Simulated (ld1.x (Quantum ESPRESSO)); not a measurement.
revPBE PAW dataset for aluminium (Al), scalar-relativistic all-electron reference.

ld1.x (Quantum ESPRESSO) 7.5 input, shortened:

```
&input
   title='Al', zed=13., rel=1, dft='REVPBE', iswitch=3,
   config='[Ne] 3s2 3p0.5 3d-2'
 /
 &inputp
   pseudotype=3, lpaw=.true., tm=.true., lloc=-2, rcloc=2.30,
   nlcc=.false.,
   which_augfun='PSQ', rmatch_augfun_nc=.true.
 /
6
3S  1  0   2.00   0.00  1.55  1.85  0.0
3S  1  0   0.00  -0.05  1.55  1.85  0.0
3P  2  1   0.50   0.00  2.30  2.90  0.0
3P  2  1   0.00   0.25  2.30  2.90  0.0
3D  3  2  -2.00   0.30  2.00  2.75  0.0
3D  3  2  -2.00   2.95  2.00  2.75  0.0
 &test
   configts(1)='3s2 3p0.5'
 /
```

All-electron outer shells of the reference configuration (revPBE, scalar-relativistic, ld1.x):

```csv
shell,level (eV),outermost node (bohr),outermost maximum (bohr)
3s,-11.06,0.80,2.06
3p,-5.69,0.82,2.52
```

Results:

```json
{
  "Cutoffs needed": "8 Ry and 12 Ry (the cutoffs (Ry, on a coarse ladder) from which the occupation-weighted sum of valence levels, in a spherical-Bessel basis at the reference potential, stays within 10 and 1 mRy of its value at 400 Ry)",
  "Ghost test": "no extra level below or beside the all-electron valence levels (s, p, d, f tested) (spherical-Bessel basis up to 400 Ry, 20 bohr box)",
  "Configuration tests": "test run stopped at test 2 of 7 (negative rho)",
  "Lowest eigenvalue of the overlap operator": "0.46 (s channel)",
  "Density cutoff estimated by the generator": "105 Ry"
}
```

Generation and tests took about 3 s on one core of a shared server CPU.
